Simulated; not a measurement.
Dissociation curve of Al2, singlet (an excited spin state: the ground state is a triplet).

FCI = unnamed code with full CI/aug-cc-pVDZ, frozen core; RHF/aug-cc-pVDZ; RMP2 = MP2 on RHF/aug-cc-pVDZ, frozen core; RKS-B3LYP = restricted B3LYP/aug-cc-pVDZ; RKS-BLYP = restricted BLYP/aug-cc-pVDZ.

Minimum and curvature come from a quartic fit to the scan points round the minimum, the wavenumber from the most abundant isotopes. The energy at the longest distance isn't given for restricted levels, nor where a curve turns over.

| method | R at the minimum / Å | force constant / mdyn Å⁻¹ | E(5.30 Å) − E(min) / eV | harmonic wavenumber / cm⁻¹ |
|---|---|---|---|---|
| FCI | 3.012 | 0.323 | 0.841 | 202 |
| RHF | 3.016 | 0.443 | — | 236 |
| RMP2 | 3.020 | 0.423 | — | 231 |
| RKS-B3LYP | 3.067 | 0.358 | — | 212 |
| RKS-BLYP | 3.135 | 0.292 | — | 192 |

Dashes: restricted levels, for which the energy at 5.30 Å is left out.

The scan ran from 1.74 to 8.18 Å; beyond the distances shown full CI changes its symmetry label. Also computed but left out beside FCI, since their determinant holds another spin at the minimum (<S²> over 0.7 above the pure value): UMP2, UCCSD, UCCSD(T), UKS-B3LYP, UKS-BLYP. The restricted form behind RHF, RMP2, RKS-B3LYP, RKS-BLYP keeps the bonding electrons paired and can't separate into open-shell fragments. The T1 diagnostic of CCSD on the restricted reference of RMP2 exceeds 0.045 at 5.30 Å.
